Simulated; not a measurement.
Reactions of `O[Si]([SiH3])(S)Cl`.

Gas-phase electronic energies from the program, PBE0-D4/def2-TZVP geometries. CCSD(T)/CBS adds triple-zeta CCSD(T) − MP2 to the extrapolated MP2 energy (def2 sets, frozen cores). This one scheme is used for every species. DFT in def2-TZVPP. Each species was taken in one conformer, which may not be the lowest.

```
                                                                   reaction  PBE0-D4 (kJ/mol)  ωB97X-V (kJ/mol)  B2PLYP (kJ/mol)
        `O[Si]([SiH3])(S)Cl` + `NC(=O)S` → `O[Si](S)(S)Cl` + `NC(=O)[SiH3]`               -63               -70              -72
               `O[Si]([SiH3])(S)Cl` + SiH₄ → `O[Si]([SiH3])([SiH3])S` + HCl                98               109              113
                           `O[Si]([SiH3])(S)Cl` + H₂ → `O[SiH](S)Cl` + SiH₄               -12               -23              -30
`O[Si]([SiH3])(S)Cl` + `CO[SiH](O)O` → `CO[Si](O)([SiH3])Cl` + `O[SiH](O)S`                 6                 5                6
                               `O[Si]([SiH3])(S)Cl` → `O[Si]Cl` + `[SiH3]S`               158               152              127
```

**Question.** Give the CCSD(T)/CBS values in the same order. (An estimate is asked.)

**Answer.** The program gave: -74, 107, -21, 6, 144 kJ/mol.

Largest T1 diagnostic: 0.016, for `NC(=O)[SiH3]`.

Wall times of runs on species here: PBE0-D4/def2-TZVP vibrational analysis (12 runs), 0.15 s to 2.6 min each. They ran on 2 to 4 threads of Arm Neoverse V1 or Arm Neoverse V2 (where recorded). Some shared hosts; development build.
